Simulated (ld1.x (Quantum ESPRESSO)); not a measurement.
# Scattering properties, ultrasoft potential for europium (Eu)

- Element: Eu (Z = 63)
- Generator: ld1.x (Quantum ESPRESSO) 7.5
- Type: ultrasoft
- Functional: LDA (PZ)
- Relativity: fully relativistic
- Frozen core: [Kr] 4d10 4f7
- Valence charge: 10
- Reference configuration: 5s2 5p6 5d1 6s1 6p0
- Partial waves: 5s (bound): rcut 1.80, rcutus 2.20 bohr; 6s (bound): rcut 1.80, rcutus 2.20 bohr; 5p (bound): rcut 2.45, rcutus 3.05 bohr; 6p (bound, empty): rcut 2.45, rcutus 3.05 bohr; 5d (bound): rcut 2.80, rcutus 3.15 bohr; 5d channel at 0.25 Ry: rcut 2.80, rcutus 3.15 bohr
- Local potential: all-electron potential smoothed inside 1.80 bohr (lloc = -1)
- Core correction: none
- Augmentation charge: PSQ, inside the norm-conserving radii

Open shells are filled in proportion to 2j + 1 (rel_dist='average').

The phase is arctan(r·u′/u) with u = r·R(r), unwrapped; energies in Ry, scanned from -5 to 5 Ry. A pole is an energy at which the radial function vanishes at the test radius. The pseudo phase is shifted by a multiple of π to meet the all-electron one at the reference energy, and phase errors are pseudo minus all-electron; the curves can meet again beyond the range given. Levels narrower than the energy grid can be missing from the lists of poles.

Q: For each channel, where are the poles, and over which energies does the pseudopotential scatter like the atom?

A:

```csv
channel,radius (bohr),reference energy (Ry),"poles, all-electron","poles, pseudo",unbroken range about the reference energy with phases within 0.05 rad,phase error 1 Ry above the reference energy (rad)
s,3.41,-0.25,"-3.19, 1.42","-3.19, 1.42",the whole range,+0.000
p1/2,3.41,-0.09,"-1.83, 2.24","-1.82, -1.53, 1.55",-1.2 to 0.2,-0.136
p3/2,3.41,-0.08,"-1.52, 2.50","-1.53, 1.70",-1.6 to 0.3,-0.186
d3/2,3.41,-0.10,"0.41, 4.23","0.41, 4.00",below 1.9,-0.000
d5/2,3.41,-0.08,"0.45, 4.30","0.45, 3.91",below 1.8,-0.000
```

The ghost test of this file was not conclusive. Its overlap operator is not positive definite in a basis up to 400 Ry (lowest eigenvalue p1/2 -0.59, p3/2 -0.49), so the file is unfit for use: the generalised eigenproblem breaks down once the basis is large enough, and its test numbers describe a broken file.

Phases in the d3/2 channel:

| E (Ry) | all-electron | pseudo |
| --- | --- | --- |
| -5.00 | 1.438 | 1.438 |
| -4.74 | 1.435 | 1.435 |
| -4.48 | 1.431 | 1.431 |
| -4.22 | 1.426 | 1.426 |
| -3.96 | 1.421 | 1.421 |
| -3.70 | 1.416 | 1.416 |
| -3.44 | 1.410 | 1.410 |
| -3.18 | 1.403 | 1.403 |
| -2.92 | 1.395 | 1.395 |
| -2.66 | 1.387 | 1.387 |
| -2.40 | 1.376 | 1.376 |
| -2.14 | 1.363 | 1.363 |
| -1.88 | 1.348 | 1.348 |
| -1.62 | 1.328 | 1.328 |
| -1.36 | 1.302 | 1.302 |
| -1.10 | 1.263 | 1.263 |
| -0.84 | 1.201 | 1.201 |
| -0.58 | 1.077 | 1.077 |
| -0.32 | 0.693 | 0.693 |
| -0.06 | -0.776 | -0.776 |
| 0.20 | -1.416 | -1.416 |
| 0.46 | -1.595 | -1.595 |
| 0.72 | -1.694 | -1.695 |
| 0.98 | -1.779 | -1.779 |
| 1.24 | -1.879 | -1.881 |
| 1.50 | -2.037 | -2.043 |
| 1.76 | -2.377 | -2.404 |
| 2.02 | -3.210 | -3.295 |
| 2.28 | -4.012 | -4.069 |
| 2.54 | -4.330 | -4.363 |
| 2.80 | -4.473 | -4.497 |
| 3.06 | -4.554 | -4.574 |
| 3.32 | -4.606 | -4.626 |
| 3.58 | -4.645 | -4.664 |
| 3.84 | -4.675 | -4.696 |
| 4.10 | -4.701 | -4.723 |
| 4.36 | -4.723 | -4.750 |
| 4.62 | -4.745 | -4.776 |
| 4.88 | -4.766 | -4.806 |

The run behind this needed 1.5 s (wall time) on one thread (processor not recorded).
